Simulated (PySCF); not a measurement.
**Static response to an electric field**

3-fluoroaniline, C₆H₆FN.
Cartesian coordinates in Å at the GFN2-xTB level; atoms count from 1:
```
atom  x, y, z in Å
N1     2.2925   -0.1892   -0.0756
C2     0.9242   -0.0650   -0.0196
C3     0.3113    1.1762   -0.2104
C4    -1.0643    1.2867   -0.2241
C5    -1.8696    0.1734   -0.0464
C6    -1.2505   -1.0477    0.1452
F7    -2.0145   -2.1487    0.3296
C8     0.1208   -1.1912    0.1632
H9     2.8331    0.6491    0.0578
H10    2.6922   -1.0252    0.3172
H11    0.9289    2.0513   -0.3501
H12   -1.5205    2.2537   -0.3716
H13   -2.9448    0.2409   -0.0534
H14    0.5606   -2.1647    0.3159
```

Level: PBE0/def2-SVPD (PySCF), static field, nuclei fixed, core orbitals frozen in the response. The polarisability tensor in these axes (au):

```
x   102.08  -0.19  -0.35
y    -0.19  84.12  -5.89
z    -0.35  -5.89  47.65
```

Task: What are the eigenvalues, a third of the trace, and Δα (Δα² = ½Σ(αi − αj)² over the three pairs)?

Result: Principal values 46.72, 85.05 and 102.08 au; mean 77.95 au = 11.55 Å³ = 12.85 × 10⁻⁴⁰ C²·m²/J; Δα = 49.11 au (63 % of the mean).

Task: What is the dipole moment, and where does it point?

Result: (2.57, 1.31, 0.51) D, 2.93 D in size, pointing from the negative to the positive side. Measured along this direction, the outermost atoms are F7 at the negative end and H9 at the positive end.

Task: In TDDFT the mean static polarisability is Σ f/ω² over all singlet excitations (ω in hartree). How much of it do the 6 lowest give? Their energies (eV) and oscillator strengths: 4.91, 0.0370; 5.60, 0.0525; 5.77, 0.0934; 6.37, 0.0026; 6.55, 0.1877; 6.65, 0.0799.

Result: They add up to 9.08 au, 11.7 % of the 77.95 au; the largest single term is 3.24 au, from the state at 6.55 eV. Terms in order: 1.13, 1.24, 2.08, 0.05, 3.24, 1.34 au. Higher excitations give the rest. The strengths listed sum to 0.453.

Task: Refractivity n − 1 of an ideal gas of it at 500 K and 1 atm, from the electronic α?

Result: N = p/kT = 1.4678 × 10¹⁹ cm⁻³, so n − 1 = 2π × N × 11.55 × 10⁻²⁴ cm³ = 1065 × 10⁻⁶ at long wavelengths.

Task: Give the principal axes and the span of the nuclei along them.

Result: Largest value along (1.00, -0.01, -0.01), where the nuclei span 5.77 Å; middle along (0.01, 0.99, -0.16), 4.46 Å; least along (0.01, 0.16, 0.99), 0.27 Å. The response follows the extents in order.

Task: How large is μ²/3kT at 298 K beside α?

Result: In Gaussian units μ²/3kT = 69.76 Å³ against 11.55 Å³, a ratio of 6.04; the Debye molar polarisation (4π/3)N_A(α + μ²/3kT) is 205.1 cm³/mol, leaving out the vibrational part.

Task: Estimate the molar refractivity from the static electronic polarisability.

Result: Lorentz–Lorenz: R = (4π/3)N_A α = 2.5225 cm³/(mol·Å³) × 11.55 Å³ = 29.1 cm³/mol, in the limit of long wavelengths.

Geometry: GFN2-xTB; no solvent, vibrations or thermal averaging.

The TDDFT PBE0/def2-SVPD run behind this (14 atoms in its input) took 27 s on one thread of Intel Xeon Platinum 8559C, with a peak memory of 0.86 GiB. The host was shared, so the time is rough.
